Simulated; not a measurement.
The gradient vanishes at this geometry of H4Si4 (point group C2v).

```xyz
8

Si     2.3581    -0.1052     0.0483
Si    -1.7732     1.0778     0.3530
Si    -1.8462    -0.9163    -0.4270
Si     0.2017    -0.0090     0.0041
H      3.0660    -1.3310    -0.4028
H      3.1534     1.0536     0.5300
H     -2.4996     2.3106     0.8060
H     -2.6604    -2.0804    -0.9115
```
Charge 0, spin multiplicity 1.

Problem. A frequency calculation with PBE/def2-TZVP, restricted follows. What does it show?

Solution. First-order saddle, 366i cm⁻¹. Modes (cm⁻¹): 366i, 95, 148, 154, 224, 327, 356, 393, 414, 515, 543, 630, 671, 833, 2114, 2118, 2194, 2230. The lowest imaginary mode moves mainly H6, H5. Stepping along it and relaxing lowers the energy by 9.02 kcal/mol: the bonds are kept (that point against this one: Si–Si 2.15/2.28 against 2.14/2.16/2.28 Å; sorted bond angles differing by up to 26°; Si–Si–Si–Si torsions 143° against 180°), and the point group is then Cs (minimum). Another start of this set ends 22.3 kcal/mol lower than the final point ([SiH]1=[SiH][SiH]=[SiH]1; D2d).
